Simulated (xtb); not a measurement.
xtb input (GFN2-xTB):

```bash
xtb mol.xyz --gfn 2 --ohess tight --chrg 1 --uhf 0
```
mol.xyz:
```
18

C     -1.66368291     0.27444204     0.28326761
C     -1.24872126    -1.13109359    -0.14947637
C      0.28650640    -1.04740666    -0.47126993
C      0.75316821     0.12903357     0.38983798
C     -0.43079774     1.09313068     0.18670465
N      2.00793004     0.65122288    -0.05533335
H     -2.06445195     0.21982492     1.26936016
H     -2.44987875     0.66234769    -0.38010195
H     -1.43235248    -1.88476709     0.67010279
H     -1.83235591    -1.49811900    -1.04584330
H      0.41087635    -0.89081654    -1.57959535
H      0.77694753    -1.98509131    -0.19562709
H      0.76591380    -0.19504926     1.44138606
H     -0.43862216     1.93014890     0.96251986
H     -0.35017833     1.57738856    -0.80407976
H      2.23801067     1.41077427     0.48455431
H      2.68858019    -0.04480854     0.04818684
H      1.93591879     0.90321133    -1.02973406
```

End of the output:

```
         :::::::::::::::::::::::::::::::::::::::::::::::::::::
         :: total free energy         -19.186878793564 Eh   ::
         ::.................................................::
         :: total energy              -19.325088263536 Eh   ::
         :: zero point energy           0.167435459388 Eh   ::
         :: G(RRHO) w/o ZPVE           -0.029225989416 Eh   ::
         :: G(RRHO) contrib.            0.138209469972 Eh   ::
         :::::::::::::::::::::::::::::::::::::::::::::::::::::
imag cut-off (cm-1) :    5.00
 found            1  significant imaginary frequency
 writing imag mode distorted coords to xtbhess.xyz
 for further optimization.

optimized geometry written to: xtbopt.xyz

           -------------------------------------------------
          | TOTAL ENERGY              -19.325088263536 Eh   |
          | TOTAL ENTHALPY            -19.150882974405 Eh   |
          | TOTAL FREE ENERGY         -19.186878793564 Eh   |
          | GRADIENT NORM               0.000208329193 Eh/α |
          | HOMO-LUMO GAP               8.006706849322 eV   |
           -------------------------------------------------

------------------------------------------------------------------------
------------------------------------------------------------------------
 total:
 SCF:
Note: The following floating-point exceptions are signalling: IEEE_UNDERFLOW_FLAG IEEE_DENORMAL
normal termination of xtb
 ANC optimizer:
 analytical hessian:
```
